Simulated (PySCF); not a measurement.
All values below come from PySCF with B3LYP-D3(BJ)/def2-TZVP // r2SCAN-D4/def2-SVP. All species are isolated molecules in the gas phase. B3LYP has the VWN-RPA correlation part, as in Gaussian. 

Reference species: [Ag(CO)(H)] (neutral, multiplicity 1).

| Item | Value |
|---|---|
| mean distance from the central atom to its bonded neighbours | 1.833 Å |
| dipole moment | 3.65 D |

Changed species: [Ag(CNH)(CN)] (L = CNH, X = CN; the reference has L = CO, X = H).

Q: Give the shifts of the mean distance from the central atom to its bonded neighbours and dipole moment.

A: the mean distance from the central atom to its bonded neighbours goes up by 0.181 Å, to 2.014 Å; the dipole moment goes up by 8.33 D, to 11.98 D.
